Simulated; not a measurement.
Input:

Input:
```yaml
crystal:
  periodic: [false, false, false]
  atoms:
    - {symbol: Cs, position_ang: [-0.00000000, -0.00000000, -1.29303616]}
    - {symbol: Br, position_ang: [0.00000000, 0.00000000, 2.03191397]}
basis:
  gaussian:
    orbitals: def2-TZVPD
hamiltonian:
  xc: {name: wB97X}
```

**Question.** What final total energy does it print?

**Answer.** -2594.43334 Eh (wB97X/def2-TZVPD). The basis has 89 functions.
